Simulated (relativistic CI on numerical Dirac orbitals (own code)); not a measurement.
# Electric-dipole lines of Cn90+

Computed by Dirac-Coulomb-Breit CI, KLI orbitals optimised for each configuration, QED by a radiative potential, unscaled Slater integrals (own radial code, finite nucleus).

CI space (outside the closed core [Ne]): 3s²3p⁶3d⁴, 3s²3p⁵3d⁵, 3s²3p⁴3d⁶, 3s3p⁶3d⁵, 3p⁶3d⁶, 3s3p⁵3d⁶, 3s²3p⁶3d³4s, 3s²3p⁶3d³4p, 3s²3p⁶3d³4d, 3s²3p⁵3d⁴4s, 3s²3p⁶3d³4f, 3s²3p⁶3d²4s², 3s²3p⁶3d²4s4p, 3s²3p⁶3d²4s4d, 3s²3p⁶3d³5s, 3s²3p⁵3d³4s². Levels of other configurations are missing.

```
λ vac (Å)                Lower                 Upper   A (s⁻¹)  log gf  S velocity/length
   11.030   3s²3p⁶3d⁴ ³G4 [14]  3s²3p⁵3d⁵ ³G°3 [135]  6.78e+12   -0.06               0.88
   11.048    3s²3p⁶3d⁴ ³H4 [8]  3s²3p⁵3d⁵ ³G°3 [125]  6.75e+12   -0.06               0.86
   11.081   3s²3p⁶3d⁴ ³F4 [19]  3s²3p⁵3d⁵ ³D°3 [145]  1.17e+13    0.18               0.84
   11.086   3s²3p⁶3d⁴ ¹I6 [11]  3s²3p⁵3d⁵ ¹H°5 [129]  1.03e+13    0.32               0.79
   11.088   3s²3p⁶3d⁴ ⁵D4 [24]  3s²3p⁵3d⁵ ³G°3 [191]  9.26e+12    0.08               0.88
   11.091    3s²3p⁶3d⁴ ⁵D2 [6]  3s²3p⁵3d⁵ ⁵P°1 [121]  1.11e+13   -0.21               0.90
   11.101    3s²3p⁶3d⁴ ¹D2 [4]   3s²3p⁵3d⁵ ³D°1 [68]  1.15e+13   -0.20               0.86
   11.112   3s²3p⁶3d⁴ ³H6 [26]  3s²3p⁵3d⁵ ³G°5 [196]  1.19e+13    0.38               0.82
   11.119    3s²3p⁶3d⁴ ³F3 [5]   3s²3p⁵3d⁵ ³D°2 [69]  1.09e+13    0.00               0.85
   11.132  3s²3p⁵3d⁵ ³F°4 [16]   3s²3p⁴3d⁶ ³F4 [136]  7.27e+12    0.09               0.95
   11.134    3s²3p⁶3d⁴ ¹G4 [3]   3s²3p⁵3d⁵ ¹G°4 [64]  1.15e+13    0.28               0.96
   11.135    3s²3p⁶3d⁴ ⁵D1 [2]   3s²3p⁵3d⁵ ³D°1 [60]  1.19e+13   -0.18               0.95
   11.148   3s²3p⁶3d⁴ ³H5 [10]  3s²3p⁵3d⁵ ³G°4 [124]  9.47e+12    0.20               0.83
   11.158    3s²3p⁶3d⁴ ¹G4 [3]   3s²3p⁵3d⁵ ³F°3 [63]  8.79e+12    0.06               0.85
   11.182    3s²3p⁶3d⁴ ³F3 [5]   3s²3p⁵3d⁵ ³F°3 [67]  8.99e+12    0.07               0.95
   11.188   3s²3p⁶3d⁴ ³G5 [28]  3s²3p⁵3d⁵ ³F°4 [192]  8.31e+12    0.15               0.85
   11.210    3s²3p⁶3d⁴ ³P0 [1]   3s²3p⁵3d⁵ ³D°1 [22]  1.06e+13   -0.22               0.95
   11.230    3s²3p⁶3d⁴ ¹D2 [4]   3s²3p⁵3d⁵ ³D°2 [66]  9.73e+12   -0.04               0.98
   11.240  3s²3p⁵3d⁵ ³D°3 [20]   3s²3p⁴3d⁶ ³D3 [142]  8.08e+12    0.03               0.96
   11.331  3s²3p⁵3d⁵ ³I°7 [33]   3s²3p⁴3d⁶ ³I7 [193]  7.41e+12    0.33               0.94
   11.336   3s²3p⁶3d⁴ ³H5 [10]  3s²3p⁵3d⁵ ³H°5 [113]  8.15e+12    0.24               0.95
   11.345   3s²3p⁶3d⁴ ³F4 [19]  3s²3p⁵3d⁵ ³F°4 [140]  8.50e+12    0.17               0.95
   11.351  3s²3p⁵3d⁵ ³H°6 [30]   3s²3p⁴3d⁶ ³H6 [187]  6.08e+12    0.18               0.95
   11.355   3s²3p⁶3d⁴ ¹I6 [11]  3s²3p⁵3d⁵ ¹I°6 [114]  8.90e+12    0.35               0.96
   11.478    3s²3p⁶3d⁴ ¹G4 [3]   3s²3p⁵3d⁵ ³G°5 [56]  2.40e+12   -0.28               1.04
   11.505  3s²3p⁵3d⁵ ³D°1 [22]   3s²3p⁴3d⁶ ³D2 [147]  1.26e+13    0.10               0.97
   11.548    3s²3p⁶3d⁴ ³F3 [5]   3s²3p⁵3d⁵ ³F°4 [58]  3.48e+12   -0.20               0.98
   11.609  3s²3p⁵3d⁵ ³F°4 [16]   3s²3p⁴3d⁶ ³G5 [117]  4.67e+12    0.02               1.05
   11.652   3s²3p⁶3d⁴ ³H6 [26]  3s²3p⁵3d⁵ ³H°6 [166]  5.49e+12    0.16               0.92
   11.799    3s²3p⁶3d⁴ ¹G4 [3]   3s²3p⁵3d⁵ ³G°5 [48]  1.70e+12   -0.41               1.02
```

Terms are leading LS components. Brackets give the number of a level in order of energy, since labels repeat. The list gives strong lines, with weight on those to low levels, among the lowest 200 of 2423 levels, so that lines to higher ones, which can be the strongest, are missing. Levels whose partners in the same complex of configurations lie outside the list can be far off, and so can their lines. Rates are taken at the computed energies, electric ones in the length gauge. A velocity-to-length ratio far from 1 marks an uncertain rate.

At this charge energies of transitions that change n are usually good to better than 1 %, and those within a shell (Δn = 0) to a few per cent.

LS names give the leading component of a level, which can be under half, so a name can repeat, a term be missing and a line seem to break the LS rules.

Run time: the calculation behind this needed 1.6 s of wall time on one thread (processor not recorded).
